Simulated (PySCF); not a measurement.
Screening by computed properties: pick the candidate that meets the target.

Species are written as SMILES; each is one conformer at its optimised geometry, gas phase, non-relativistic unless stated. Electronic properties by PySCF.

The conformers computed, where there is a choice (atom-mapped SMILES and torsion angles):
- `[CH3:1]/[C:2](=[CH:3]/[Cl:4])[CH2:5][Cl:6]`: C1–C2–C5–Cl6 -72°
- `[CH:1]#[C:2][CH2:3][n:4]1[cH:5][p:6][c:7]([CH3:8])[cH:9]1`: C2–C3–N4–C5 -87°
- `[CH:1]#[C:2]/[C:3]([CH:4]=[CH2:5])=[C:6](/[CH3:7])[C:8]#[N:9]`: C2–C3–C4–C5 1°
- `[CH2:1]=[CH:2][c:3]1[n:4][cH:5][p:6][cH:7][c:8]1[CH3:9]`: C1–C2–C3–N4 0°
- `[CH3:1][CH:2]([CH3:3])[C@H:4]1[CH:5]=[N:6]1`: C1–C2–C4–C5 -144°
- `[F:1][CH2:2][C:3]([F:4])([F:5])[C:6]([F:7])([F:8])[F:9]`: F1–C2–C3–F4 167°, C2–C3–C6–F7 -74°
- `[F:1][CH:2]([F:3])[c:4]1[cH:5][cH:6][cH:7][s+:8][cH:9]1`: F1–C2–C4–C5 43°
- `[CH:1]#[C:2][C@H:3]([CH3:4])[NH:5][CH3:6]`: C2–C3–N5–C6 -64°

(1) Wanted: dipole moment below 2.8 D (CAM-B3LYP/def2-SVPD) and HOMO–LUMO gap below 8.2 eV (CAM-B3LYP/def2-SVPD), at GFN2-xTB geometries. Which candidate meets both?
A. `N#C/C(C)=C(/C=C)C#C`
B. `C=Cc1ncpcc1C`
C. `Cc1ccc(C#N)cc1`
D. `C#CCN1C=PC(C)=C1`
E. `C/C(CCl)=C/Cl`

(2) Wanted: static isotropic polarisability above 108 au (CAM-B3LYP/def2-SVPD) and lowest singlet excitation below 4.7 eV (TDDFT CAM-B3LYP/def2-SVPD), at GFN2-xTB geometries. Which candidate meets both?
A. `C=Cc1ncpcc1C`
B. `C/C(=C/Cl)CCl`
C. `C#C/C(C=C)=C(/C)C#N`
D. `C#CCn1cpc(C)c1`
E. `Cc1ccc(C#N)cc1`
F. `C(C(F)(F)C(F)(F)F)F`
G. `C1=N[C@H]1C(C)C`

(3) Wanted: HOMO energy above -7.6 eV (CAM-B3LYP/def2-SVPD) and electronic spatial extent ⟨r²⟩ about the centre of nuclear charge above 1400 bohr² (CAM-B3LYP/def2-SVPD), at GFN2-xTB geometries. Which candidate meets both?
A. `C#C[C@H](C)NC`
B. `C/C(=C/Cl)CCl`
C. `C#C/C(=C(/C)C#N)C=C`
D. `CC(C)[C@H]1C=N1`
E. `C#CCn1cpc(C)c1`
F. `C=Cc1ncpcc1C`
G. `FC(F)c1ccc[s+]c1`

(4) Wanted: lowest triplet excitation (Tamm–Dancoff) below 3.9 eV (TDA CAM-B3LYP/def2-SVPD) and smallest rotational constant below 0.8 GHz (GFN2-xTB), at GFN2-xTB geometries. Which candidate meets both?
A. `CC(C)[C@H]1C=N1`
B. `FCC(F)(F)C(F)(F)F`
C. `C/C(=C/Cl)CCl`
D. `C#C[C@H](C)NC`
E. `C(C#C)n1cc(C)pc1`
F. `c1(C)ccc(cc1)C#N`

Answers

(1) B. Computed values:
| species | dipole moment | HOMO–LUMO gap |
| --- | --- | --- |
| C=Cc1ncpcc1C | 2.15 D | 6.65 eV |
| C/C(CCl)=C/Cl | 2.35 D | 9.01 eV |
| C#CCN1C=PC(C)=C1 | 3.16 D | 8.18 eV |
| N#C/C(C)=C(/C=C)C#C | 4.39 D | 6.83 eV |
| Cc1ccc(C#N)cc1 | 5.33 D | 8.30 eV |

(2) A. Computed values:
```
            species  static isotropic polarisability  lowest singlet excitation
C(C(F)(F)C(F)(F)F)F                          42.8 au                    9.36 eV
    C1=N[C@H]1C(C)C                          63.2 au                    4.90 eV
      C/C(=C/Cl)CCl                          77.8 au                    6.20 eV
     Cc1ccc(C#N)cc1                          96.7 au                    5.25 eV
C#C/C(C=C)=C(/C)C#N                         105.5 au                    4.58 eV
     C#CCn1cpc(C)c1                         109.6 au                    5.40 eV
       C=Cc1ncpcc1C                         119.5 au                    3.65 eV
```

(3) E. Computed values:
```csv
species,HOMO energy,electronic spatial extent ⟨r²⟩ about the centre of nuclear charge
FC(F)c1ccc[s+]c1,-15.15 eV,1393 bohr²
CC(C)[C@H]1C=N1,-8.96 eV,630 bohr²
C/C(=C/Cl)CCl,-8.67 eV,1063 bohr²
C#C/C(=C(/C)C#N)C=C,-8.21 eV,1269 bohr²
C#C[C@H](C)NC,-8.10 eV,659 bohr²
C=Cc1ncpcc1C,-7.75 eV,1414 bohr²
C#CCn1cpc(C)c1,-7.46 eV,1555 bohr²
```

(4) E. Computed values:
| species | lowest triplet excitation (Tamm–Dancoff) | smallest rotational constant |
| --- | --- | --- |
| C(C#C)n1cc(C)pc1 | 3.49 eV | 0.759 GHz |
| c1(C)ccc(cc1)C#N | 3.76 eV | 0.851 GHz |
| C/C(=C/Cl)CCl | 3.98 eV | 1.042 GHz |
| CC(C)[C@H]1C=N1 | 4.20 eV | 2.085 GHz |
| C#C[C@H](C)NC | 5.47 eV | 1.986 GHz |
| FCC(F)(F)C(F)(F)F | 8.85 eV | 1.304 GHz |

Cost: 9 timed runs behind this (TDDFT CAM-B3LYP/def2-SVPD; inputs of 11 to 17 atoms) took 32 s to 3.6 min of wall time each (median 57 s), on one thread of AMD EPYC 7R43 or Intel Xeon at 2.5 GHz (where recorded). Some hosts were shared with other jobs.
